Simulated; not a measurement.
Values are calculated unless marked as measured or tabulated.
Rn59+, 27 electrons, occupied as [Ar] 3d9.

Code: a radial shooting solver on a logarithmic mesh with Libxc functionals. Model: Dirac Kohn-Sham, LB94 model potential, spin-unpolarised, spherical densities, finite nucleus; open shells fill j = l - 1/2 first; Fermi nuclear charge, rms radius 5.6915 fm.

Energy parts (eV):
kinetic: 676324.67
electron-nucleus: -1315366.03
Hartree: 86527.72
(The LB94 potential has no energy functional, so no total or exchange-correlation energy is given.)

Orbitals (lengths in bohr, moments of r in powers of bohr; <r^-3> diverges for s and p1/2; r(max) is where P^2 peaks):
orbital,occ.,eigenvalue (eV),<1/r>,r(max),<r^4>,<r^-3>
1s1/2,2,-102406.5,109.3,0.009119,2.769e-07,-
2s1/2,2,-21623.46,27.36,0.05352,0.00003823,-
2p1/2,2,-20989.36,27.35,0.03873,0.00002215,-
2p3/2,4,-18199.56,21.19,0.04692,0.00003777,28070
3s1/2,2,-7834.808,10.25,0.1490,0.001250,-
3p1/2,2,-7553.695,10.18,0.1381,0.001055,-
3p3/2,4,-6888.551,8.555,0.1538,0.001517,7174
3d3/2,4,-6444.795,8.450,0.1181,0.0009395,1282
3d5/2,5,-6301.618,8.100,0.1224,0.001045,1023

The highest occupied level is 3d5/2 at -6301.6 eV. The density falls to 0.001 e/bohr^3 at r = 0.55 bohr. Summed over all electrons, <r^2> = 0.4878 bohr^2, which gives a Langevin (diamagnetic) susceptibility term of -0.386 x 10^-6 cm^3/mol. For comparison, the ionisation energy in NIST's Atomic Spectra Database is 6318 eV (theoretical). In exact Kohn-Sham theory the highest level is minus the ionisation energy, but local and semilocal functionals leave it too shallow, through self-interaction and a potential that decays too fast; potentials with the right tail come closer.

Beside tabulated values, note that spin-unpolarised runs miss the spin-polarisation part of the exchange energy of open shells.

Run time: the run behind this needed 0.12 s (wall time) on one thread (processor not recorded).
